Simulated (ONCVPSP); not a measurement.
Cm: ONCV pseudisation with LDA (Perdew-Wang 92), scalar-relativistic reference atom.

* Element: Cm
* Generator: ONCVPSP 4.0.1
* Type: optimised norm-conserving Vanderbilt (ONCV)
* Functional: LDA (Perdew-Wang 92)
* Relativity: scalar-relativistic
* Frozen core: [Xe] 4f14 5d10
* Valence charge: 18
* Reference configuration: 5f7 6s2 6p6 6d1 7s1.75 (charge +0.25)
* Partial waves: 6s+7s: rc 1.85 bohr, ncon 4, nbas 7, qcut 7 1/bohr, 2 projectors; 6p: rc 2.55 bohr, ncon 4, nbas 7, qcut 4.3 1/bohr, 2 projectors, debl 3.8 Ha; 6d: rc 3.50 bohr, ncon 5, nbas 10, qcut 4.1 1/bohr, 2 projectors, debl 1.6 Ha; 5f: rc 1.65 bohr, ncon 4, nbas 9, qcut 10.1 1/bohr, 2 projectors, debl 3.2 Ha
* Local potential: polynomial inside 1.45 bohr (lpopt 4, dvloc0 4 Ha)
* Core correction: Teter function, fcfact 4.75, rcfact 1.65

All-electron outer shells of the reference configuration (LDA (PZ), scalar-relativistic, ld1.x):

```json
{"shell": "5d", "level (eV)": "-122.54", "outermost node (bohr)": "0.40", "outermost maximum (bohr)": "0.73"}
{"shell": "6s", "level (eV)": "-57.79", "outermost node (bohr)": "0.71", "outermost maximum (bohr)": "1.23"}
{"shell": "6p", "level (eV)": "-27.61", "outermost node (bohr)": "0.82", "outermost maximum (bohr)": "1.49"}
{"shell": "5f", "level (eV)": "-8.43", "outermost node (bohr)": "0.40", "outermost maximum (bohr)": "0.91"}
{"shell": "7s", "level (eV)": "-6.01", "outermost node (bohr)": "1.60", "outermost maximum (bohr)": "3.19"}
{"shell": "6d", "level (eV)": "-3.56", "outermost node (bohr)": "0.98", "outermost maximum (bohr)": "2.25"}
```

(1) Does the generator finish with these settings?

## Answers

(1) No. ONCVPSP 4.0.1 stopped with "ERROR pspot: first pseudo wave function has node, program will stop": the optimised pseudo-wave of the first projector has a node, so the radial equation cannot be inverted for a potential. It happened in the s channel.

Time and hardware: the ONCVPSP run behind this lasted 0.33 s of wall time on one thread (processor not recorded).
